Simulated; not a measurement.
Reactions of `[NH2][Zr]([F])([F])[F]`.

Computed with an electronic-structure code on PBE0-D4/def2-TZVP structures; ΔE is electronic, products minus reactants. CCSD(T)/CBS is the MP2 limit (def2-TZVPP, def2-QZVPP) plus CCSD(T) − MP2 in def2-TZVPP, frozen cores. This one scheme is used for every species. Functionals use def2-TZVPP. def2 core potentials past Kr. For Br, Ga, Se, Zr outer-core shells are correlated without core-valence functions, which leaves a few kJ/mol of doubt a bond. Scalar relativity is left out up to krypton. Each species was taken in one conformer, which may not be the lowest.

| reaction | CCSD(T)/CBS(def2) (kJ/mol) |
| --- | --- |
| `[NH2][Zr]([F])([F])[F]` + tert-butylamine → `CC(C)(C)[NH][Zr]([F])([F])[F]` + NH₃ | -17 |
| `[NH2][Zr]([F])([F])[F]` + H₂S → `[F][Zr]([F])([F])[SH]` + NH₃ | -26 |
| `[NH2][Zr]([F])([F])[F]` + NH₃ → `[NH2][Zr]([NH2])([F])[F]` + H–F | ? |
| `[NH2][Zr]([F])([F])[F]` + H₂O → `[NH2][Zr]([OH])([F])[F]` + H–F | 43 |
| `[NH2][Zr]([F])([F])[F]` + `CC(C)N` → `CC(C)[NH][Zr]([F])([F])[F]` + NH₃ | ? |
| `[NH2][Zr]([F])([F])[F]` + H₂O → `[OH][Zr]([F])([F])[F]` + NH₃ | -70 |
| `[NH2][Zr]([F])([F])[F]` + H–F → `[F][Zr]([F])([F])[F]` + NH₃ | -110 |
| `[NH2][Zr]([F])([F])[F]` + `C[N](C)[Ga]([Br])[Br]` → `C[N](C)[Zr]([F])([F])[F]` + `[NH2][Ga]([Br])[Br]` | -2 |
| `[NH2][Zr]([F])([F])[F]` + H₂Se → `[F][Zr]([F])([F])[SeH]` + NH₃ | -35 |
| `[NH2][Zr]([F])([F])[F]` + CH₄ → `[CH3][Zr]([NH2])([F])[F]` + H–F | ? |

Problem. Fill in the missing values. (An estimate is asked.)

Solution. The program gave: `[NH2][Zr]([F])([F])[F]` + NH₃ → `[NH2][Zr]([NH2])([F])[F]` + H–F: +111.9 kJ/mol; `[NH2][Zr]([F])([F])[F]` + `CC(C)N` → `CC(C)[NH][Zr]([F])([F])[F]` + NH₃: -14.6 kJ/mol; `[NH2][Zr]([F])([F])[F]` + CH₄ → `[CH3][Zr]([NH2])([F])[F]` + H–F: +217.8 kJ/mol.

Largest T1 diagnostic: 0.018, for `[F][Zr]([F])([F])[SH]`.

Wall-clock times of runs on species here (2 to 19 atoms): PBE0-D4/def2-TZVPP single point (21 runs), 0.15 to 12 s each on 2 to 5 threads, plus one NVIDIA H100 GPU for 4 of the runs; PBE0-D4/def2-TZVP vibrational analysis (19 runs), 0.8 s to 5.1 min each on 2 to 4 threads, plus one NVIDIA H100 GPU for 2 of the runs. They ran on various AMD EPYC and Arm Neoverse processors (where recorded). Some hosts and some GPUs were shared, and the program was a development build.
